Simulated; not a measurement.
All-electron atom: Bk71+ in [Ar] 3d8 (the NIST ground configuration). Method: scalar-relativistic Kohn-Sham, r2SCAN, spin-polarised, spherical densities, finite nucleus; open shells are filled with parallel spins first (spin-orbit coupling, left out, can overturn this in heavy ions); meta-GGA in the generalised Kohn-Sham scheme; Fermi nuclear charge, rms radius 5.82 fm (estimated from 0.836 A^(1/3) + 0.57 fm); computed with a radial shooting solver on a logarithmic mesh with Libxc functionals.

Radial electron density D(r) = 4 pi r^2 rho(r):

| r (bohr) | D(r) (e/bohr) | spin D(r) |
|---|---|---|
| 0.001475 | 45.94 | -0.000690 |
| 0.001663 | 52.47 | -0.000782 |
| 0.00186 | 59.14 | -0.000874 |
| 0.002097 | 66.88 | -0.000978 |
| 0.002365 | 75.17 | -0.00109 |
| 0.002645 | 83.31 | -0.00119 |
| 0.002982 | 92.34 | -0.00130 |
| 0.003336 | 100.9 | -0.00139 |
| 0.003761 | 109.9 | -0.00149 |
| 0.00424 | 118.5 | -0.00155 |
| 0.004743 | 125.7 | -0.00158 |
| 0.005348 | 132.4 | -0.00156 |
| 0.005981 | 137.2 | -0.00144 |
| 0.006744 | 140.6 | -0.00116 |
| 0.007604 | 141.8 | -0.000570 |
| 0.008505 | 141.0 | 0.000464 |
| 0.009589 | 138.3 | 0.00251 |
| 0.01073 | 134.3 | 0.00598 |
| 0.01209 | 129.4 | 0.0127 |
| 0.01353 | 125.2 | 0.0237 |
| 0.01525 | 122.2 | 0.0445 |
| 0.0172 | 122.2 | 0.0809 |
| 0.01923 | 125.8 | 0.138 |
| 0.02169 | 133.8 | 0.241 |
| 0.02426 | 144.7 | 0.396 |
| 0.02735 | 158.6 | 0.659 |
| 0.03083 | 172.0 | 1.07 |
| 0.03449 | 181.3 | 1.64 |
| 0.03889 | 184.9 | 2.52 |
| 0.04349 | 181.0 | 3.66 |
| 0.04904 | 169.4 | 5.28 |
| 0.05485 | 154.3 | 7.16 |
| 0.06185 | 138.3 | 9.54 |
| 0.06973 | 127.5 | 12.1 |
| 0.07799 | 125.2 | 14.4 |
| 0.08794 | 130.6 | 16.4 |
| 0.09836 | 139.0 | 17.5 |
| 0.1109 | 144.5 | 17.4 |
| 0.125 | 140.2 | 15.9 |
| 0.1399 | 124.6 | 13.4 |
| 0.1577 | 98.17 | 10.2 |
| 0.1764 | 69.76 | 7.05 |
| 0.1989 | 42.03 | 4.21 |
| 0.2242 | 21.57 | 2.17 |
| 0.2508 | 9.864 | 1.01 |
| 0.2828 | 3.531 | 0.371 |
| 0.3163 | 1.114 | 0.121 |
| 0.3566 | 0.2564 | 0.0293 |
| 0.3989 | 0.05118 | 0.00615 |
| 0.4497 | 0.006831 | 0.000872 |
| 0.5071 | 0.0006543 | 0.0000888 |

D(r) has 3 maxima, at r = 0.00766, 0.0386, 0.113 bohr, and minima at 0.0163, 0.0761 bohr, inside which lie 1.86, 11.03 electrons.

The calculation behind this needed 0.19 s (wall time) on one thread (processor not recorded).
